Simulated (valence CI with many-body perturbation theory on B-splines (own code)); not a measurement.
Results of a calculation; reference values are marked as such.
# Ds104+: magnetic and hyperfine properties of the levels

Method: configuration interaction combined with many-body perturbation theory (CI+MBPT): four valence electrons over a frozen Dirac-Fock core [He], radial functions for each j: 11 s, 11 p, 9 d, 7 f, 5 g, 2 h, 1 i, with the one-electron correlation potential Σ1, the two-electron term Σ2, the three-electron term Σ3, Breit, model QED; selected CI, second order for the rest (own B-spline code, finite nucleus).

No measured spectrum was set against this ion. As an estimate, large intervals hold to a few tenths of a per cent, small ones and those within an open d or f shell to about a per cent. Among the levels kept, up to 260 cm⁻¹ of a level comes from second order outside the variational space, and about a tenth of that is noise between levels of different J, which matters for small intervals.

A/g_I is the dipole constant over the nuclear g factor μ/I (μ in nuclear magnetons, uniformly magnetised nucleus), B/Q the quadrupole constant per barn. Both hold the static response of the core; the bare values leave it out. Large factors of s and p1/2 electrons are usually good to 5 to 10 %; those of open d and f shells near neutrality can be off by tens of per cent, and small factors of p3/2, d and f electrons come from cancelling terms and can be off by a factor of two or in sign, in half-filled shells by more. B is blank for J = 1/2, where it vanishes, and for nearly pure S terms. Energies count from the lowest level. Levels with J = 0 are left out.

Levels are named by their leading jj configuration (3d3/2^4 stands for four electrons in 3d with j = 3/2), which in mixed levels can hold well under half, so a name can repeat and another be missing. Letters in brackets count levels of one name in rising energy.

| Level | E (eV) | g | A/g_I (MHz) | A/g_I bare | B/Q (MHz/b) | B/Q bare |
| --- | --- | --- | --- | --- | --- | --- |
| (2s^2 2p1/2 2p3/2) J=1 | 10136 | 1.430 | -1.90e+07 | -1.89e+07 | 3480000 | 3480000 |
| (2s^2 2p1/2 2p3/2) J=2 | 10146 | 1.072 | 2.54e+07 | 2.54e+07 | 6820000 | 6830000 |
| (2s 2p1/2^2 2p3/2) J=2 | 10687 | 1.412 | 5.88e+07 | 5.84e+07 | 6860000 | 6860000 |
| (2s 2p1/2^2 2p3/2) J=1 | 10848 | 1.090 | -5.26e+07 | -5.20e+07 | 3640000 | 3650000 |
| (2s^2 2p3/2^2) J=2 | 20402 | 1.248 | 3190000 | 3250000 | 135000 | 135000 |
| (2s 2p1/2 2p3/2^2) J=2 [a] | 20805 | 1.504 | 3.73e+07 | 3.70e+07 | 427000 | 427000 |
| (2s 2p1/2 2p3/2^2) J=3 | 20842 | 1.234 | 5.54e+07 | 5.50e+07 | -6670 | -6730 |
| (2s 2p1/2 2p3/2^2) J=2 [b] | 21028 | 0.988 | -5010000 | -4670000 | -292000 | -292000 |
| (2s 2p1/2 2p3/2^2) J=1 [a] | 21031 | 1.269 | -6.31e+07 | -6.25e+07 | -2090000 | -2100000 |
| (2s 2p1/2 2p3/2^2) J=1 [b] | 21036 | 1.207 | 1.48e+08 | 1.47e+08 | 1740000 | 1740000 |
| (2p1/2^2 2p3/2^2) J=2 | 21612 | 1.252 | 3010000 | 3160000 | 131000 | 131000 |
| (2s^2 2p1/2 3s) J=1 | 28904 | 1.240 | 7.91e+07 | 7.88e+07 | -29700 | -29700 |
| (2s^2 2p1/2 3p1/2) J=1 | 29047 | 0.571 | 6.06e+07 | 6.05e+07 | -7000 | -7000 |
| (2s 2p1/2^2 3s) J=1 | 29424 | 1.918 | 1.46e+08 | 1.45e+08 | 5270 | 5280 |
| (2s 2p1/2^2 3p1/2) J=1 | 29590 | 1.250 | 1.28e+08 | 1.27e+08 | -10300 | -10300 |
| (2s 2p3/2^3) J=2 | 31194 | 1.399 | 5.95e+07 | 5.91e+07 | -7050000 | -7060000 |
| (2s 2p3/2^3) J=1 | 31355 | 1.099 | -5.33e+07 | -5.26e+07 | -3320000 | -3320000 |
| (2p1/2 2p3/2^3) J=1 | 31832 | 1.430 | -1.94e+07 | -1.92e+07 | -3480000 | -3490000 |
| (2p1/2 2p3/2^3) J=2 | 31841 | 1.069 | 2.55e+07 | 2.55e+07 | -7090000 | -7100000 |
| (2s^2 2p1/2 3p3/2) J=2 | 32090 | 1.106 | 2.39e+07 | 2.39e+07 | 2310000 | 2320000 |
| (2s^2 2p1/2 3p3/2) J=1 | 32093 | 1.488 | -2.18e+07 | -2.18e+07 | 1170000 | 1170000 |
| (2s^2 2p1/2 3d3/2) J=2 | 32196 | 0.704 | 2.36e+07 | 2.35e+07 | 450000 | 452000 |
| (2s^2 2p1/2 3d3/2) J=1 | 32223 | 0.820 | -2.25e+07 | -2.24e+07 | 224000 | 225000 |
| (2s 2p1/2^2 3p3/2) J=2 | 32613 | 1.444 | 5.71e+07 | 5.66e+07 | 2300000 | 2310000 |
| (2s 2p1/2^2 3p3/2) J=1 | 32630 | 1.148 | -5.55e+07 | -5.49e+07 | 1180000 | 1180000 |
| (2s 2p1/2^2 3d3/2) J=1 | 32723 | 0.480 | -5.61e+07 | -5.56e+07 | 217000 | 218000 |
| (2s 2p1/2^2 3d3/2) J=2 | 32724 | 1.047 | 5.72e+07 | 5.66e+07 | 430000 | 432000 |
| (2s^2 2p1/2 3d5/2) J=3 | 32832 | 1.061 | 1.56e+07 | 1.56e+07 | 403000 | 405000 |
| (2s^2 2p1/2 3d5/2) J=2 | 32832 | 1.273 | -1.48e+07 | -1.48e+07 | 347000 | 348000 |
| (2s 2p1/2^2 3d5/2) J=3 | 33343 | 1.287 | 3.80e+07 | 3.77e+07 | 399000 | 400000 |
| (2s 2p1/2^2 3d5/2) J=2 | 33367 | 1.043 | -3.76e+07 | -3.72e+07 | 320000 | 321000 |

Cost: the run behind this needed 3.1 min of wall time on one thread of Arm Neoverse V1. The host was shared with other jobs.
